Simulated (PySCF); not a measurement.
PySCF input for B(vinyl)(OH)(OMe) (C3H7BO2), SMILES C=CB(O)OC, ωB97X/def2-TZVP. The structure is a stationary point at PBE0-D3(BJ)/def2-SVP. The values are those of a single conformer.

```python
import numpy as np
from pyscf import gto, scf, dft, lo
from pyscf.data import radii
from pyscf.prop.polarizability import rks as pol

mol = gto.M(
    atom='''
    B    -0.01035964    0.27892847    0.63450386
    C     0.81359555    1.02660337   -0.47085781
    C     0.63557601    0.95908759   -1.79654352
    H     1.56804557    1.73423653   -0.10281345
    H     1.22074995    1.57061590   -2.49203477
    H    -0.11689743    0.31069921   -2.25674005
    O    -0.12724418    0.90501936    1.83824649
    H    -0.64512843    0.36951426    2.45045312
    O    -0.61183589   -0.94058614    0.52212928
    C    -0.53277522   -1.80609268   -0.57345017
    H    -0.67029804   -2.83729603   -0.21473709
    H    -1.33004852   -1.59522290   -1.30678674
    H     0.43963780   -1.74024462   -1.08775746
    ''',
    basis='def2-TZVP',
    charge=0,
    spin=0,
    max_memory=1600,
    verbose=4,
)
mf = dft.RKS(mol, xc='wb97x').density_fit(auxbasis='def2-universal-jkfit')
mf.grids.level = 3
mf.conv_tol = 1e-10
mf.max_cycle = 100
mf.kernel()
mf.analyze()

# [left out here: the lines that compute and print the populations, bond orders, multipoles, ESP charges and polarizability]
```

Program output:

```
PySCF version 2.14.0

[INPUT] verbose = 4
[INPUT] num. atoms = 13
[INPUT] num. electrons = 46
[INPUT] charge = 0
[INPUT] spin (= nelec alpha-beta = 2S) = 0
[INPUT] symmetry False subgroup None
[INPUT] Mole.unit = angstrom
[INPUT] Symbol           X                Y                Z      unit          X                Y                Z       unit  Magmom
[INPUT]  1 B     -0.010359640000   0.278928470000   0.634503860000 AA   -0.019576882349   0.527098416644   1.199038520379 Bohr   0.0
[INPUT]  2 C      0.813595550000   1.026603370000  -0.470857810000 AA    1.537472765665   1.939999207856  -0.889792304512 Bohr   0.0
[INPUT]  3 C      0.635576010000   0.959087590000  -1.796543520000 AA    1.201064590244   1.812412874569  -3.394975223662 Bohr   0.0
[INPUT]  4 H      1.568045570000   1.734236530000  -0.102813450000 AA    2.963176678138   3.277232076916  -0.194289262422 Bohr   0.0
[INPUT]  5 H      1.220749950000   1.570615900000  -2.492034770000 AA    2.306883072076   2.968033897887  -4.709263208193 Bohr   0.0
[INPUT]  6 H     -0.116897430000   0.310699210000  -2.256740050000 AA   -0.220904127366   0.587136414019  -4.264620628837 Bohr   0.0
[INPUT]  7 O     -0.127244180000   0.905019360000   1.838246490000 AA   -0.240456651145   1.710238727829   3.473782415543 Bohr   0.0
[INPUT]  8 H     -0.645128430000   0.369514260000   2.450453120000 AA   -1.219116047871   0.698280750521   4.630685277886 Bohr   0.0
[INPUT]  9 O     -0.611835890000  -0.940586140000   0.522129280000 AA   -1.156202265280  -1.777450201162   0.986681340816 Bohr   0.0
[INPUT] 10 C     -0.532775220000  -1.806092680000  -0.573450170000 AA   -1.006799251755  -3.413020520782  -1.083663767385 Bohr   0.0
[INPUT] 11 H     -0.670298040000  -2.837296030000  -0.214737090000 AA   -1.266679717433  -5.361712431016  -0.405794288886 Bohr   0.0
[INPUT] 12 H     -1.330048520000  -1.595222900000  -1.306786740000 AA   -2.513427435183  -3.014534388634  -2.469469041813 Bohr   0.0
[INPUT] 13 H      0.439637800000  -1.740244620000  -1.087757460000 AA    0.830795036006  -3.288585721548  -2.055563689353 Bohr   0.0

nuclear repulsion = 219.713506922681
number of shells = 94
number of NR pGTOs = 332
number of NR cGTOs = 228
basis = def2-TZVP
ecp = {}


[settings echo left out]
init E= -294.674399237921
  HOMO = -0.321902684732034  LUMO = -0.0579344412330904  gap/eV = 7.18294
cycle= 1 E= -293.813721786387  delta_E= 0.861  |g|= 0.833  |ddm|= 2.57
  HOMO = -0.281518489767929  LUMO = 0.0661742661133999  gap/eV = 9.46120
cycle= 2 E= -293.824128801314  delta_E= -0.0104  |g|= 0.872  |ddm|= 0.852
  HOMO = -0.374823309114216  LUMO = 0.0571565234871798  gap/eV = 11.75477
cycle= 3 E= -293.944111857432  delta_E= -0.12  |g|= 0.0465  |ddm|= 0.42
  HOMO = -0.382717756653864  LUMO = 0.0540295493429817  gap/eV = 11.88450
cycle= 4 E= -293.944731615973  delta_E= -0.00062  |g|= 0.0186  |ddm|= 0.0688
  HOMO = -0.377494405788749  LUMO = 0.0576278452085255  gap/eV = 11.84028
cycle= 5 E= -293.944823143964  delta_E= -9.15e-05  |g|= 0.00676  |ddm|= 0.022
  HOMO = -0.378381087666803  LUMO = 0.0570231208258782  gap/eV = 11.84795
cycle= 6 E= -293.944833607121  delta_E= -1.05e-05  |g|= 0.00225  |ddm|= 0.00665
  HOMO = -0.378547227725527  LUMO = 0.0569073514037228  gap/eV = 11.84932
cycle= 7 E= -293.944834804975  delta_E= -1.2e-06  |g|= 0.000814  |ddm|= 0.00218
  HOMO = -0.378435866135057  LUMO = 0.0569775741220475  gap/eV = 11.84820
cycle= 8 E= -293.944835030759  delta_E= -2.26e-07  |g|= 0.000188  |ddm|= 0.00113
  HOMO = -0.378435198639053  LUMO = 0.0569787564102384  gap/eV = 11.84822
cycle= 9 E= -293.944835049008  delta_E= -1.82e-08  |g|= 9.15e-05  |ddm|= 0.000434
  HOMO = -0.378438916224265  LUMO = 0.0569770025462155  gap/eV = 11.84827
cycle= 10 E= -293.944835052032  delta_E= -3.02e-09  |g|= 3.11e-05  |ddm|= 9.95e-05
  HOMO = -0.378437647028196  LUMO = 0.0569775447597074  gap/eV = 11.84825
cycle= 11 E= -293.944835052427  delta_E= -3.95e-10  |g|= 6.43e-06  |ddm|= 5.59e-05
  HOMO = -0.378437584566196  LUMO = 0.0569776213221651  gap/eV = 11.84825
cycle= 12 E= -293.944835052445  delta_E= -1.78e-11  |g|= 3.77e-06  |ddm|= 1.13e-05
  HOMO = -0.378437633631204  LUMO = 0.0569776126818553  gap/eV = 11.84825
Extra cycle  E= -293.944835052448  delta_E= -2.73e-12  |g|= 3.4e-06  |ddm|= 5.65e-06
converged SCF energy = -293.944835052448
**** SCF Summaries ****
Total Energy =                        -293.944835052447615
Nuclear Repulsion Energy =             219.713506922680608
One-electron Energy =                 -834.804541571539630
Two-electron Energy =                  321.146199596411350
Two-electron Coulomb Energy =          361.294636448566962
DFT Exchange-Correlation Energy =      -40.148436852155605
HOMO-LUMO gap [eV] =                    11.848252346418047
**** MO energy ****
MO #1   energy= -19.2062503298415  occ= 2
MO #2   energy= -19.197173631024   occ= 2
MO #3   energy= -10.3087335725094  occ= 2
MO #4   energy= -10.266122222766   occ= 2
MO #5   energy= -10.2446526821405  occ= 2
[...]
pop of  2 C 4px           0.00039
pop of  2 C 4py           0.00037
pop of  2 C 4pz           0.00086
pop of  2 C 3dxy          0.00179
pop of  2 C 3dyz          0.00095
pop of  2 C 3dz^2         0.00229
pop of  2 C 3dxz          0.00103
pop of  2 C 3dx2-y2       0.00002
pop of  2 C 4dxy          0.00003
pop of  2 C 4dyz          0.00031
pop of  2 C 4dz^2         0.00004
pop of  2 C 4dxz          0.00033
pop of  2 C 4dx2-y2       0.00001
pop of  2 C 4f-3          0.00022
pop of  2 C 4f-2          0.00059
pop of  2 C 4f-1          0.00019
pop of  2 C 4f+0          0.00068
pop of  2 C 4f+1          0.00022
pop of  2 C 4f+2          0.00001
pop of  2 C 4f+3          0.00018
pop of  3 H 1s            0.86842
pop of  3 H 2s            0.00491
pop of  3 H 3s            0.00231
pop of  3 H 2px           0.00043
pop of  3 H 2py           0.00042
pop of  3 H 2pz           0.00015
pop of  4 H 1s            0.87394
pop of  4 H 2s            0.00503
pop of  4 H 3s            0.00240
pop of  4 H 2px           0.00033
pop of  4 H 2py           0.00036
pop of  4 H 2pz           0.00036
pop of  5 H 1s            0.88537
pop of  5 H 2s            0.00399
pop of  5 H 3s            0.00218
pop of  5 H 2px           0.00053
pop of  5 H 2py           0.00039
pop of  5 H 2pz           0.00023
pop of  6 O 1s            1.99996
pop of  6 O 2s            1.56434
pop of  6 O 3s            0.00330
pop of  6 O 4s            0.00106
pop of  6 O 5s            0.00003
pop of  6 O 2px           1.70037
pop of  6 O 2py           1.74475
pop of  6 O 2pz           1.48692
pop of  6 O 3px           0.00318
pop of  6 O 3py           0.00357
pop of  6 O 3pz           0.00457
pop of  6 O 4px           0.00035
pop of  6 O 4py           0.00065
pop of  6 O 4pz           0.00019
pop of  6 O 3dxy          0.00333
pop of  6 O 3dyz          0.00348
pop of  6 O 3dz^2         0.00136
pop of  6 O 3dxz          0.00128
pop of  6 O 3dx2-y2       0.00204
pop of  6 O 4dxy          0.00021
pop of  6 O 4dyz          0.00021
pop of  6 O 4dz^2         0.00018
pop of  6 O 4dxz          0.00011
pop of  6 O 4dx2-y2       0.00015
pop of  6 O 4f-3          0.00004
pop of  6 O 4f-2          0.00030
pop of  6 O 4f-1          0.00037
pop of  6 O 4f+0          0.00023
pop of  6 O 4f+1          0.00019
pop of  6 O 4f+2          0.00007
pop of  6 O 4f+3          0.00006
pop of  7 H 1s            0.63365
pop of  7 H 2s            0.00814
pop of  7 H 3s            0.00617
pop of  7 H 2px           0.00129
pop of  7 H 2py           0.00111
pop of  7 H 2pz           0.00086
pop of  8 O 1s            1.99996
pop of  8 O 2s            1.52093
pop of  8 O 3s            0.00344
pop of  8 O 4s            0.00078
pop of  8 O 5s            0.00002
pop of  8 O 2px           1.76039
pop of  8 O 2py           1.50165
pop of  8 O 2pz           1.59224
pop of  8 O 3px           0.00371
pop of  8 O 3py           0.00351
pop of  8 O 3pz           0.00458
pop of  8 O 4px           0.00049
pop of  8 O 4py           0.00036
pop of  8 O 4pz           0.00030
pop of  8 O 3dxy          0.00192
pop of  8 O 3dyz          0.00186
pop of  8 O 3dz^2         0.00195
pop of  8 O 3dxz          0.00103
pop of  8 O 3dx2-y2       0.00155
pop of  8 O 4dxy          0.00025
pop of  8 O 4dyz          0.00012
pop of  8 O 4dz^2         0.00013
pop of  8 O 4dxz          0.00007
pop of  8 O 4dx2-y2       0.00017
pop of  8 O 4f-3          0.00017
pop of  8 O 4f-2          0.00012
pop of  8 O 4f-1          0.00040
pop of  8 O 4f+0          0.00006
pop of  8 O 4f+1          0.00002
pop of  8 O 4f+2          0.00019
pop of  8 O 4f+3          0.00032
pop of  9 C 1s            1.99991
pop of  9 C 2s            1.00435
pop of  9 C 3s            0.00307
pop of  9 C 4s            0.00114
pop of  9 C 5s            0.00010
pop of  9 C 2px           1.13883
pop of  9 C 2py           1.00361
pop of  9 C 2pz           0.92177
pop of  9 C 3px           0.00363
pop of  9 C 3py           0.00368
pop of  9 C 3pz           0.00584
pop of  9 C 4px           0.00025
pop of  9 C 4py           0.00047
pop of  9 C 4pz           0.00047
pop of  9 C 3dxy          0.00136
pop of  9 C 3dyz          0.00237
pop of  9 C 3dz^2         0.00195
pop of  9 C 3dxz          0.00250
pop of  9 C 3dx2-y2       0.00225
pop of  9 C 4dxy          0.00011
pop of  9 C 4dyz          0.00010
pop of  9 C 4dz^2         0.00015
pop of  9 C 4dxz          0.00019
pop of  9 C 4dx2-y2       0.00022
pop of  9 C 4f-3          0.00020
pop of  9 C 4f-2          0.00005
pop of  9 C 4f-1          0.00030
pop of  9 C 4f+0          0.00004
pop of  9 C 4f+1          0.00012
pop of  9 C 4f+2          0.00136
pop of  9 C 4f+3          0.00008
pop of  10 H 1s           0.87293
pop of  10 H 2s           0.00503
pop of  10 H 3s           0.00244
pop of  10 H 2px          0.00008
pop of  10 H 2py          0.00079
pop of  10 H 2pz          0.00021
pop of  11 H 1s           0.88945
pop of  11 H 2s           0.00414
pop of  11 H 3s           0.00231
pop of  11 H 2px          0.00064
pop of  11 H 2py          0.00014
pop of  11 H 2pz          0.00044
pop of  12 H 1s           0.88714
pop of  12 H 2s           0.00407
pop of  12 H 3s           0.00240
pop of  12 H 2px          0.00088
pop of  12 H 2py          0.00015
pop of  12 H 2pz          0.00029
 [note: PySCF takes these on meta-Lowdin orbitals]
 ** Mulliken atomic charges  **
charge of    0B =      0.44767
charge of    1C =     -0.23126
charge of    2C =     -0.20987
charge of    3H =      0.12336
charge of    4H =      0.11757
charge of    5H =      0.10731
charge of    6O =     -0.52683
charge of    7H =      0.34877
charge of    8O =     -0.40270
charge of    9C =     -0.10049
charge of   10H =      0.11852
charge of   11H =      0.10288
charge of   12H =      0.10507
Dipole moment(X, Y, Z, Debye): -0.30505, -1.45785, -1.02242
Mulliken charges [ 0.405  -0.2931 -0.2359  0.129   0.1314  0.1262 -0.4446  0.3329 -0.322
 -0.1936  0.1273  0.1164  0.1211] spin [0. 0. 0. 0. 0. 0. 0. 0. 0. 0. 0. 0. 0.]
lowdin charges [-0.8694 -0.1221 -0.1715  0.1623  0.1224  0.1231  0.1926  0.2107  0.3334
 -0.3152  0.1114  0.1079  0.1143] spin [0. 0. 0. 0. 0. 0. 0. 0. 0. 0. 0. 0. 0.]
meta_lowdin charges [ 0.4477 -0.2313 -0.2099  0.1234  0.1176  0.1073 -0.5268  0.3488 -0.4027
 -0.1005  0.1185  0.1029  0.1051] spin [0. 0. 0. 0. 0. 0. 0. 0. 0. 0. 0. 0. 0.]
IAO charges [ 0.5187 -0.2999 -0.2622  0.1544  0.1469  0.1334 -0.5651  0.3675 -0.4239
 -0.1796  0.149   0.1299  0.1308] spin [0. 0. 0. 0. 0. 0. 0. 0. 0. 0. 0. 0. 0.]
bond order B1-C2: Mayer 0.986, Wiberg (Lowdin) 1.160
bond order B1-C3: Mayer 0.046, Wiberg (Lowdin) 0.313
bond order C2-C3: Mayer 1.871, Wiberg (Lowdin) 2.131
bond order B1-H4: Mayer 0.010, Wiberg (Lowdin) 0.110
bond order C2-H4: Mayer 0.953, Wiberg (Lowdin) 0.798
bond order C3-H4: Mayer -0.003, Wiberg (Lowdin) 0.113
bond order C2-H5: Mayer -0.006, Wiberg (Lowdin) 0.114
bond order C3-H5: Mayer 0.974, Wiberg (Lowdin) 0.895
bond order C2-H6: Mayer -0.012, Wiberg (Lowdin) 0.108
bond order C3-H6: Mayer 0.970, Wiberg (Lowdin) 0.884
bond order B1-O7: Mayer 1.328, Wiberg (Lowdin) 1.971
bond order C2-O7: Mayer -0.020, Wiberg (Lowdin) 0.111
bond order B1-H8: Mayer 0.023, Wiberg (Lowdin) 0.152
bond order O7-H8: Mayer 0.871, Wiberg (Lowdin) 0.938
bond order B1-O9: Mayer 1.241, Wiberg (Lowdin) 1.816
bond order O7-O9: Mayer -0.006, Wiberg (Lowdin) 0.106
bond order B1-C10: Mayer 0.019, Wiberg (Lowdin) 0.243
bond order O9-C10: Mayer 0.913, Wiberg (Lowdin) 1.436
bond order C10-H11: Mayer 0.980, Wiberg (Lowdin) 0.935
bond order C10-H12: Mayer 0.976, Wiberg (Lowdin) 0.934
bond order C10-H13: Mayer 0.976, Wiberg (Lowdin) 0.920
dipole / D [-0.3051 -1.4579 -1.0224] traceless quadrupole (Buckingham) / D A [[-1.2368  1.7508 -1.7521]
 [ 1.7508 -2.1725 -1.8533]
 [-1.7521 -1.8533  3.4093]]
ESP charges [ 0.6795 -0.2082 -0.419   0.137   0.1821  0.175  -0.7106  0.4263 -0.4021
 -0.2142  0.1317  0.1227  0.0997]
Isotropic polarizability 56.467614478
Polarizability anisotropy 19.6259462034
 [note: PySCF takes this from the diagonal elements only, so it depends on the axes; the off-diagonal elements (xy 7.13, xz -1.75, yz 1.03 bohr^3) make the rotationally invariant anisotropy larger]
```

Self-consistency was reached.

Cost: roughly 3 core-minutes.
